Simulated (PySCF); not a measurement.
Does the answer move with the share of exact exchange?

CH7O2PSi2.
SMILES with atom numbers: `[O:1]=[C:2]([OH:3])[SiH2:4][SiH2:5][PH2:6]` (hydrogens: H7 on O3; H8, H9 on Si4; H10, H11 on Si5; H12, H13 on P6)

Cartesian coordinates in Å at the PBE0-D3(BJ)/def2-SVP level; atoms count from 1:
```xyz
13
CH7O2PSi2 angstrom
O      1.133    0.953    1.287
C      1.685    0.265    0.463
O      3.009    0.297    0.271
Si     0.743   -0.973   -0.688
Si    -1.513   -0.691   -0.135
P     -2.036    1.474   -0.554
H      3.370    0.948    0.899
H      1.261   -2.349   -0.418
H      1.039   -0.614   -2.108
H     -2.349   -1.559   -1.022
H     -1.730   -1.112    1.284
H     -1.316    1.935    0.588
H     -3.291    1.410    0.127
```

PySCF, pcSseg-1 basis, density fitting, gas phase, PBE0-D3(BJ)/def2-SVP geometry. One functional is left out:

| functional | exact exchange (%) | HOMO energy (eV) | LUMO energy (eV) | dipole moment (D) |
| --- | --- | --- | --- | --- |
| B97-D | 0 | -6.41 | -1.79 | 1.068 |
| BLYP | 0 | -6.28 | -1.72 | 1.025 |
| BP86 | 0 | -6.55 | -1.98 | 1.093 |
| LDA | 0 | -6.53 | -2.12 | 1.106 |
| OPBE | 0 | -6.41 | -1.77 | 1.151 |
| PBE | 0 | -6.44 | -1.88 | 1.082 |
| B3LYP | 20 | -7.36 | -1.11 | 1.074 |
| PBE0 | 25 | -7.60 | -0.91 | 1.131 |
| mPW1PW91 | 25 | -7.62 | -0.93 | 1.133 |
| BHandHLYP | 50 | -8.56 | 0.17 | 1.157 |

Problem. Predict the row of B97-2 (21 % exact exchange) by straight lines through the other rows, and check it.

Solution. 
```csv
property,line,computed,computed − line,"B3LYP (20 %), for comparison"
HOMO energy (eV),-7.37,-7.36,+0.01,-7.36
LUMO energy (eV),-1.04,-0.96,+0.08,-1.11
dipole moment (D),1.114,1.123,+0.009,1.074
```

Problem. Which of these properties follows the share of exact exchange most closely, and which least?

Solution. Most closely the HOMO energy, least the dipole moment; the correlations over the tabulated rows are HOMO energy -0.994, LUMO energy 0.987, dipole moment 0.568. The HOMO energy moves by -0.438 eV for every 10 %. Functionals with the same share still differ in their other parts: at 0 % BLYP and BP86 differ by 0.27 eV in it.

Time and hardware: 11 timed runs behind this (inputs of 13 atoms) took 13 to 24 s of wall time each (median 21 s), on one thread of Arm Neoverse V1 or Arm Neoverse V2. Among them: B3LYP/pcSseg-1 NMR shielding, 13 s; mPW1PW91/pcSseg-1 NMR shielding, 17 s; LDA/pcSseg-1 NMR shielding, 18 s; B97-D/pcSseg-1 NMR shielding, 21 s; BP86/pcSseg-1 NMR shielding, 21 s; BHandHLYP/pcSseg-1 NMR shielding, 24 s. Each time covers all that its run computed. The hosts were shared with other jobs.
